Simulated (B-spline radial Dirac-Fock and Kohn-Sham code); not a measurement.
Mt⁸⁹⁺: eigenvalues, ΔSCF and the reference

System: meitnerium as Mt⁸⁹⁺ in the configuration 1s2 2s2 2p6 3s2 3p6 3d2 (predicted ground configuration).

The density-functional columns are spherical, spin-unpolarised Dirac-Kohn-Sham results without Breit or QED terms: −ε is minus the orbital energy of the initial state and ΔSCF the difference of two total energies. The reference in the last column comes from Dirac-Fock (average of configuration) total-energy differences with a finite nucleus, the Breit interaction including its frequency dependence, and self-energy and vacuum-polarisation corrections. All numbers are from a radial B-spline solver, in eV; a selection of levels is shown. For the 1s level of heavy atoms much of the gap between ΔSCF and the reference is the Breit and QED part, -1364.8 eV here; for other levels the error of the functional can be larger.

```
level    LDA −ε  LDA ΔSCF  Dirac-Fock
    K  186178.3  187302.2    185902.8
   L1   43906.8   44178.3     44108.7
   L2   43040.5   43391.4     43119.4
   L3   33642.1   33893.2     33821.3
   M1   16906.9   17015.5     17021.2
   M2   16554.9   16673.3     16607.5
   M3   14043.8   14142.2     14122.8
 M4,5   13293.0   13406.1     13392.4
```

Values without a named source are computed, but for edge energies of neutral atoms, which are taken from tables.
